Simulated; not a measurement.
Reactions of AlH₅SSn, SMILES `[AlH2][S][SnH3]`.

Computed with an electronic-structure code on PBE0-D4/def2-TZVP structures; ΔE is electronic, products minus reactants. CCSD(T)/CBS is the MP2 limit (def2-TZVPP, def2-QZVPP) plus CCSD(T) − MP2 in def2-TZVPP, frozen cores. This one scheme is used for every species, atoms too. DFT in def2-TZVPP. No spin–orbit coupling; open shells (•) take unrestricted orbitals. Spin–orbit coupling would lower the free atoms: a little for Al, S; strongly for Sn. Elements past krypton have def2 core potentials. For Ga, Ge, Sn outer-core shells are correlated without core-valence functions, so the limit isn't a true one: a few kJ/mol of doubt a bond, and 10 to 20 or more in all where bonds break to atoms. Scalar relativity is left out up to krypton. Each species was taken in one conformer, which may not be the lowest.

| reaction | ωB97M-V (eV) | B2PLYP (eV) | HF/CBS(def2) (eV) | MP2/CBS(def2) (eV) | CCSD(T)/CBS(def2) (eV) |
| --- | --- | --- | --- | --- | --- |
| `[AlH2][S][SnH3]` → Al• + 5 H• + S• + Sn• | 20.70 | 20.15 | 15.16 | 20.52 | 20.86 |
| `[AlH2][S][SnH3]` + HCl → `[Cl][SnH3]` + `[AlH2][SH]` | -0.27 | -0.29 | -0.42 | -0.18 | -0.20 |
| `[AlH2][S][SnH3]` + `[CH3][AlH][SiH2]C` → `C[SiH2][AlH][SnH3]` + `C[S][AlH2]` | 0.86 | 0.82 | 0.89 | 0.91 | 0.84 |
| `[AlH2][S][SnH3]` + `BS[SiH3]` → `B[S][AlH2]` + `[SiH3][S][SnH3]` | 0.12 | 0.12 | 0.12 | 0.11 | 0.12 |
| `[AlH2][S][SnH3]` + `CC(O)O` → `CC(O)[O][AlH2]` + `[SH][SnH3]` | -0.08 | -0.11 | -0.13 | 0.00 | -0.02 |
| `[AlH2][S][SnH3]` + `N[SiH2][GeH3]` → `[AlH2][NH][SiH2][GeH3]` + `[SH][SnH3]` | 0.20 | 0.17 | 0.18 | 0.25 | 0.22 |
| `[AlH2][S][SnH3]` + `C[SiH2][SiH2]O` → `O[SiH2][SiH2][SnH3]` + `C[S][AlH2]` | 0.93 | 0.93 | 1.08 | 0.98 | 0.93 |
| `[AlH2][S][SnH3]` + `[GaH3]` → `[GaH2][SnH3]` + `[AlH2][SH]` | 0.12 | 0.08 | 0.18 | 0.17 | 0.12 |
| `[AlH2][S][SnH3]` + `BC1CC1` → `B[C]1([AlH2])CC1` + `[SH][SnH3]` | 1.32 | 1.35 | 1.43 | 1.36 | 1.35 |
| `[AlH2][S][SnH3]` + `CC(C)(C)O` → `CC(C)(C)[O][AlH2]` + `[SH][SnH3]` | -0.10 | -0.13 | -0.14 | -0.04 | -0.05 |

Largest T1 diagnostic: 0.018, for Al•.

Wall-clock times of runs on species here (2 to 17 atoms): PBE0-D4/def2-TZVPP single point (23 runs), 0.2 to 11 s each on 2 to 4 threads, plus one NVIDIA H100 GPU for one of the runs; wB97M-V/def2-TZVPP single point (23 runs), 0.8 to 19 s each on 2 to 4 threads, plus one NVIDIA H100 GPU for one of the runs; CCSD(T)/def2-QZVPP single point (3 runs), 0.95 to 59 s each on 2 threads; PBE0-D4/def2-TZVP vibrational analysis (19 runs), 1.5 s to 3.6 min each on 2 to 4 threads. They ran on various AMD EPYC, Arm Neoverse and Intel Xeon processors (where recorded). Some hosts and some GPUs were shared, and the program was a development build.
